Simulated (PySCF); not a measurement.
Al₂F₂H₄, neutral, multiplicity 1.

```xyz
8

Al     0.0000     0.0000    -1.4144
Al     0.0000     0.0000     1.4144
F      0.0000     1.1887     0.0000
H     -1.4165     0.0000    -2.0995
H      1.4165     0.0000    -2.0995
F      0.0000    -1.1887     0.0000
H     -1.4165     0.0000     2.0995
H      1.4165     0.0000     2.0995
```
Charge 0, spin multiplicity 1.

Geometry optimised at ωB97X-D3(BJ)/def2-SVP. The isomer is the one that the SMILES or the coordinates give; other isomers of the formula were not compared.

The numbers are results of PBE/pcSseg-1 (PySCF), not measurements. Non-relativistic, no solvent.

### Question
Give the absolute GIAO shielding of each atom: isotropic value and principal components (ppm). (Estimate from the structure and the level; the computed values follow.)

### Answer

```tsv
atom	σ(iso)	σ11	σ22	σ33	span
Al1	399.9	316.6	355.6	527.4	210.8
Al2	399.9	316.6	355.6	527.4	210.8
F3	345.0	264.5	347.3	423.3	158.9
H4	26.6	23.7	24.2	31.9	8.2
H5	26.6	23.7	24.2	31.9	8.2
F6	345.0	264.5	347.3	423.3	158.9
H7	26.6	23.7	24.2	31.9	8.2
H8	26.6	23.7	24.2	31.9	8.2
```
